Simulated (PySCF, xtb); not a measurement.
Al(H)(OH)2(AsH3) (AlAsH6O2), SMILES [AsH3].[OH][AlH][OH] (of its parts, which are bonded in the computed structure), neutral, multiplicity 1.

GFN2-xTB (xtb) at its own geometry gives an orbital gap of 5.39 eV and a dipole moment of 1.90 D.

Geometry: B3LYP-D3(BJ)/def2-SVP. The structure was generated by enumeration; whether it is a known compound was not checked. The values are those of a single conformer.

Question: What does PBE/def2-TZVP run with PySCF give? (An estimate is asked for; the answer gives what the named calculation found.)

Answer: gap 5.50 eV (levels -6.44 and -0.94 eV), dipole 2.65 D.
